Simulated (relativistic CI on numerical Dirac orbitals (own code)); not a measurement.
## Slater and spin-orbit integrals, Lv CVII

These numbers are calculated, not measured: Dirac-Coulomb-Breit CI, KLI orbitals optimised for each configuration, QED by a radiative potential, unscaled Slater integrals (own radial code, finite nucleus).

Slater integrals F^k, G^k are unscaled and averaged over j, outside the closed core 1s2; ζ comes from projecting the Hamiltonian with its Breit term on Σ l·s of the shell.

- 2s²2p⁵3s: ζ(2p) = 7.2721e+07, G^1(2p,3s) = 306580 cm⁻¹; <r>(2p) = 0.03726, <r^2>(2p) = 0.001772, <r>(3s) = 0.09353, <r^2>(3s) = 0.01017 (bohr units).
- 2s²2p⁵3p: ζ(2p) = 7.2746e+07, F^2(2p,3p) = 715640, G^0(2p,3p) = 350750, G^2(2p,3p) = 331810, ζ(3p) = 2.0673e+07 cm⁻¹; <r>(2p) = 0.03727, <r^2>(2p) = 0.001773, <r>(3p) = 0.09897, <r^2>(3p) = 0.01159 (bohr units).
- 2s²2p⁵3d: ζ(2p) = 7.2815e+07, F^2(2p,3d) = 800430, G^1(2p,3d) = 715500, G^3(2p,3d) = 411320, ζ(3d) = 2.1964e+06 cm⁻¹; <r>(2p) = 0.03726, <r^2>(2p) = 0.001772, <r>(3d) = 0.09193, <r^2>(3d) = 0.009759 (bohr units).

Averages of the first 10 configurations, taken without configuration mixing, which lowers the lowest level and can move excited configurations by several eV; other configurations of the list can lie among them:

| Configuration | Parity | States | Average energy above the lowest level (eV) |
| --- | --- | --- | --- |
| 2s²2p⁶ | even | 1 | 4.2 |
| 2s²2p⁵3s | odd | 12 | 23727.4 |
| 2s²2p⁵3p | even | 36 | 26564.3 |
| 2s²2p⁵3d | odd | 60 | 28541.5 |
| 2s2p⁶3s | even | 4 | 33629.9 |
| 2s²2p⁵4s | odd | 12 | 34453.2 |
| 2s²2p⁵4p | even | 36 | 35603.6 |
| 2s²2p⁴3s² | even | 15 | 47681.9 |
| 2s2p⁶3p | odd | 12 | 36450.9 |
| 2s²2p⁵4d | odd | 60 | 36409.6 |

Timing: the calculation behind this took 0.86 s of wall time on one thread (processor not recorded).
